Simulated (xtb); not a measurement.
xtb input:

```bash
xtb mol.xyz --gfn 2 --sp --chrg -1 --uhf 0
```
mol.xyz:
```
3

Ir    -0.00005197     0.00280108     0.01877456
O      1.69477546    -0.01726923    -0.08509689
O     -1.69427528    -0.00969118    -0.09560824
```

### Question
What final total energy does it print?

### Answer
-12.10661 Eh (GFN2-xTB).

This state (charge -1, singlet) is run at the relaxed geometry of the species with charge 0 and multiplicity 2.
